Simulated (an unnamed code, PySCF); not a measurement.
BBr₃, charge +1, doublet, at a GFN2-xTB geometry (a state made from the parent by changing its charge; the spin is typed, not shown lowest). Base run: CASSCF(5,5)/STO-3G (PySCF).

The PySCF input:
```python
from pyscf import gto, scf, mcscf
import numpy

mol = gto.M(
    atom='''
B     0.023266   -0.025841   -0.049690
Br   -1.502097   -1.127104   -0.113643
Br   -0.008422    1.668973   -0.868350
Br    1.507195   -0.538177    0.989091
''',
    basis='sto-3g',
    charge=1,
    spin=1,
    verbose=3,
)

mf = scf.ROHF(mol)
mf.kernel()
mc = mcscf.CASSCF(mf, 5, 5)
mc.fix_spin_(ss=0.75)
mc.kernel()
occ = numpy.linalg.eigvalsh(mc.fcisolver.make_rdm1(mc.ci, mc.ncas, mc.nelecas))[::-1]
ss = mc.fcisolver.spin_square(mc.ci, mc.ncas, mc.nelecas)[0]
print('natural occupations', occ.round(4), ' <S^2>', round(ss, 4))
```

Programs used: unnamed code, PySCF; a row that names a program was run with it.

Variants of this job, named by their change:

```
change                                                ΔE vs base (mEh)       natural occupations  <S^2> of the state
----------------------------------------------------  ----------------  ------------------------  ------------------
base                                                             0.000  1.99 1.98 1.00 0.02 0.01                0.75
conv_tol = 1e-5                                                  0.002  1.99 1.98 1.00 0.02 0.01                0.75
orbitals = fixed (CASCI)                                           [?]  1.99 1.99 1.01 0.01 0.00                0.75
code = unnamed                                                   -5.749                         -                   -
solver = newton                                                 -5.761  1.97 1.97 1.00 0.03 0.03                0.75
state_average = 2 states                                        12.644                         -                   -
correction = SC-NEVPT2                                         -57.473  1.99 1.98 1.00 0.02 0.01                0.75
active space = 9 electrons, 9 orbitals                             [?]                       [?]                0.75
orbitals = fixed (CASCI); correction = SC-NEVPT2                   [?]  1.99 1.99 1.01 0.01 0.00                0.75
code = unnamed; correction = SC-NEVPT2, all electrons           -56.658                         -                   -
active space = 3 electrons, 4 orbitals                          15.369       1.99 1.00 0.01 0.00                0.75
```

Some entries are withheld; supply them.


- orbitals = fixed (CASCI), ΔE vs base (mEh): 37.311
- active space = 9 electrons, 9 orbitals, ΔE vs base (mEh): -46.838
- active space = 9 electrons, 9 orbitals, natural occupations: 1.98 1.97 1.97 1.97 1.00 0.03 0.03 0.03 0.02
- orbitals = fixed (CASCI); correction = SC-NEVPT2, ΔE vs base (mEh): -55.186

Active orbitals are taken around the Fermi level unless the row says otherwise; CASSCF can end in different local minima, and two programs can end on different orbitals. State-averaged rows give the lowest state.

Open shells are given as the SCF converged; they aren't shown to be the lowest states, and a large step between rows can be another state.
